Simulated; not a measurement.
Reactions of C$_{2}$H$_{8}$OSSi, SMILES `C[SiH](O)CS`.

Gas-phase electronic energies from the program, PBE0-D4/def2-TZVP geometries. CBS: MP2 limit from def2 TZ/QZ plus the TZ coupled-cluster correction, frozen cores. This one scheme is used for every species. DFT in def2-TZVPP. For Br, Ga, Ge outer-core shells are correlated without core-valence functions, which leaves a few kJ/mol of doubt a bond. Scalar relativity is left out up to krypton. Each species was taken in one conformer, which may not be the lowest. Close contacts that the SMILES don't draw, and that count in the energies: Ga···S 2.62 Å in `S[CH2][GaH2]`.

```csv
reaction,ωB97X-V (kJ/mol),CCSD(T)/CBS(def2) (kJ/mol)
`C[SiH](O)CS` + CH₃NH₂ → `CN[SiH](C)O` + CH₃SH,-64,-63
`C[SiH](O)CS` + CH₃OH → `COCS` + `C[SiH2]O`,64,73
`C[SiH](O)CS` + `[PH2][GaH2]` → `C[SiH](O)P` + `S[CH2][GaH2]`,36,31
`C[SiH](O)CS` + `N[SiH](O)F` → `C[Si@H](O)N[Si@@H](O)F` + CH₃SH,-78,-76
`C[SiH](O)CS` + `O[SiH2]O` → `C[SiH](O)O[SiH2]O` + CH₃SH,-130,-128
`C[SiH](O)CS` + `O[SiH](F)N[SiH3]` → `C[Si@H](O)N[Si@@H](O)F` + `[SiH3]CS`,-20,-19
`C[SiH](O)CS` + HCl → `C[SiH](O)Cl` + CH₃SH,-110,-107
`C[SiH](O)CS` + `CF` → `C[SiH](O)CF` + CH₃SH,17,22
`C[SiH](O)CS` + `F[CH2][AlH][Br]` → `O[SiH](F)CS` + `C[CH2][AlH][Br]`,-208,-218
`C[SiH](O)CS` + GeH₄ → `[CH3][GeH3]` + `O[SiH2]CS`,21,19
```

Largest T1 diagnostic: 0.014, for `[PH2][GaH2]`.

Wall-clock times of runs on species here (2 to 15 atoms): PBE0-D4/def2-TZVPP single point (26 runs), 0.2 to 4.2 s each on 2 to 4 threads, plus one NVIDIA H100 GPU for 2 of the runs; PBE0-D4/def2-TZVP vibrational analysis (19 runs), 1.5 s to 3.7 min each on 2 to 4 threads. They ran on various AMD EPYC, Arm Neoverse and Intel Xeon processors (where recorded). Some hosts and some GPUs were shared, so the times are rough. The program was a development build.
